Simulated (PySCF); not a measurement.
Species: C7H12N (doublet state).
Cartesian coordinates in Å at the GFN2-xTB level; atoms count from 1:
```
atom  x, y, z in Å
C1     2.627   -0.414   -0.375
C2     1.153   -0.766   -0.535
C3     0.279   -0.006    0.463
C4     0.061    1.502    0.180
C5    -1.429    1.180    0.068
N6    -2.510    1.832   -0.151
C7    -1.203   -0.187    0.314
C8    -2.067   -1.375    0.374
H9     2.784    0.653   -0.511
H10    2.977   -0.687    0.618
H11    3.227   -0.946   -1.109
H12    1.014   -1.839   -0.380
H13    0.823   -0.528   -1.549
H14    0.643   -0.209    1.477
H15    0.511    1.858   -0.745
H16    0.326    2.174    0.995
H17   -2.371    2.829   -0.295
H18   -3.109   -1.077    0.292
H19   -1.828   -2.064   -0.440
H20   -1.912   -1.919    1.308
```

The hyperfine couplings belong to this conformer and change with its torsions.

The species is `[H]/N=C1\C[C@H](CC)[C]1C` [radical].

Computed, not measured: UKS B3LYP, pcH-1 on C H N, non-relativistic, mean-field spin-orbit, GIAO (PySCF 2.14.0). The structure is a single GFN2-xTB conformer in the gas phase; no vibrational or solvent corrections. A GFN2-xTB geometry isn't a minimum of the functional, and hyperfine couplings can be far from their values at a DFT geometry. No stability test was run, so a lower SCF solution isn't excluded.

The largest Mulliken spin populations are on C7 (+0.73), N6 (+0.44), C5 (-0.18) and C3 (-0.06). The angles at C7 add up to 360.0°, so it is planar.

Task: How do the β-proton couplings of this frozen conformer go with θ, the angle between the C–H bond and the normal to the plane of the spin centre's three neighbours, both seen down the bond from centre to carbon?

Result: 
| β H | on | centre | θ (°) | cos²θ | a (G) |
| --- | --- | --- | --- | --- | --- |
| H18 | C8 | C7 | 85 | 0.01 | +1.29 |
| H19 | C8 | C7 | 25 | 0.82 | +32.05 |
| H20 | C8 | C7 | 37 | 0.64 | +24.81 |
| H14 | C3 | C7 | 24 | 0.84 | +27.99 |

Fitting the Heller–McConnell form a = ρ(B0 + B2 cos²θ), with Mulliken ρ = 0.73, gives B0 = 1.7 G and B2 = 48.1 G, with a largest miss of 2.7 G. By this fit the coupling would be 36.3 G at θ = 0° and 1.3 G at 90°.

Task: What would the freely rotating methyl group on C8 show?

Result: Three equal couplings, a 1:3:3:1 quartet. The mean of the three values of this geometry estimates the splitting: 19.4 G, or 54.3 MHz (three bonds 120° apart have a mean cos²θ of 1/2 at any torsion).

Couplings in gauss use g_iso = 2.0033.

Hardware: one thread of an Arm Neoverse V2, no GPU, shared host. Cost: 90 s of wall time (grids of density and orbitals included), 1.1 GiB resident at most.
